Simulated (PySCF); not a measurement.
A PySCF script (with the pyscf-properties extension) for the NMR shieldings of SMILES C=CC(C)(C)CB(F)Br, C6H11BBrF, on a GFN2-xTB geometry:

```python
import basis_set_exchange as bse
import numpy as np
from pyscf import gto, dft
from pyscf.prop import nmr

atoms = """
C    -1.168740    1.968326    0.310540
C    -0.785799    0.773867    0.720783
C    -0.258654   -0.328021   -0.169854
C    -1.332231   -0.728311   -1.189052
C     0.104154   -1.550584    0.678653
C     1.011017    0.154717   -0.929036
B     2.192877    0.590735    0.024008
F     2.083120    1.622423    0.833249
Br    3.849643   -0.301596    0.083283
H    -1.132181    2.267225   -0.724223
H    -1.537703    2.709516    0.998043
H    -0.845076    0.531775    1.773224
H    -0.977267   -1.546722   -1.811763
H    -2.232966   -1.052758   -0.672454
H    -1.591379    0.109376   -1.830857
H     0.834445   -1.290093    1.444000
H    -0.781766   -1.944520    1.172163
H     0.527167   -2.337667    0.057317
H     0.717026    1.006912   -1.549092
H     1.319166   -0.643922   -1.608626
"""
names = dict.fromkeys(["C", "B", "F", "Br", "H"], "pcSseg-1")
basis = {el: gto.basis.parse(bse.get_basis(n, elements=[el], fmt="nwchem")) for el, n in names.items()}
mol = gto.M(atom=atoms, basis=basis, charge=0, verbose=0)
mf = dft.RKS(mol, xc="PBE0")
mf.grids.level = 2
mf.grids.alignment = dft.numint.BLKSIZE   # the property module wants whole blocks of grid points
mf.conv_tol = 1e-9
mf.kernel()

calc = nmr.RKS(mf)   # GIAO
C = mf.mo_coeff
Co = C[:, mf.mo_occ > 0]
resp = mf.gen_response(singlet=True, hermi=2)
def vind(x):   # induced exchange potential for any number of trial vectors
    d = np.einsum("pi,xij,qj->xpq", C, 2 * x.reshape(-1, C.shape[1], Co.shape[1]), Co, optimize=True)
    return np.einsum("xpq,pi,qj->xij", resp(d - d.transpose(0, 2, 1)), C, Co, optimize=True).ravel()
mo1, _ = nmr.rhf.solve_mo1(calc, with_cphf=vind)
sigma = calc.kernel(mo1)
for i, s in enumerate(sigma):   # ppm
    w = np.linalg.eigvalsh((s + s.T) / 2)
    print("%2d %-2s iso %8.1f  s11 %8.1f  s22 %8.1f  s33 %8.1f" % (i, mol.atom_pure_symbol(i), w.mean(), *w))
```

Problem. What does it print?

Solution. 
```
 0 C  iso     63.2  s11    -57.9  s22     76.4  s33    171.1
 1 C  iso     29.9  s11    -94.6  s22     43.3  s33    141.0
 2 C  iso    148.9  s11    138.5  s22    152.7  s33    155.4
 3 C  iso    150.0  s11    128.5  s22    139.5  s33    181.8
 4 C  iso    153.1  s11    133.4  s22    146.2  s33    179.5
 5 C  iso    142.1  s11    126.8  s22    133.3  s33    166.2
 6 B  iso     48.1  s11     -1.7  s22     68.5  s33     77.5
 7 F  iso    158.5  s11     -3.6  s22     75.3  s33    403.9
 8 Br iso   2228.1  s11   1617.1  s22   2377.7  s33   2689.7
 9 H  iso     26.1  s11     21.3  s22     25.5  s33     31.5
10 H  iso     26.0  s11     22.9  s22     25.3  s33     29.9
11 H  iso     25.3  s11     21.9  s22     24.7  s33     29.4
12 H  iso     30.7  s11     26.9  s22     28.8  s33     36.4
13 H  iso     30.5  s11     26.9  s22     27.7  s33     36.9
14 H  iso     30.4  s11     26.5  s22     28.8  s33     35.7
15 H  iso     30.5  s11     26.2  s22     30.5  s33     34.8
16 H  iso     30.5  s11     26.8  s22     27.9  s33     36.7
17 H  iso     30.6  s11     27.6  s22     28.9  s33     35.3
18 H  iso     30.0  s11     26.8  s22     29.6  s33     33.5
19 H  iso     30.0  s11     26.0  s22     30.3  s33     33.8
```

These numbers come from an equivalent density-fitted implementation of the same equations, which agrees with the script to about 0.01 ppm for H and up to a few tenths of a ppm for heavy atoms, so last digits may differ.

Relativistic effects, spin–orbit coupling among them, are left out; they matter for Br and for the light atoms bonded to it.

Size and cost of the density-fitted run: 232 basis functions, 60 s wall time on 1 thread of an Arm Neoverse V1, shared host; peak memory 1 GiB.
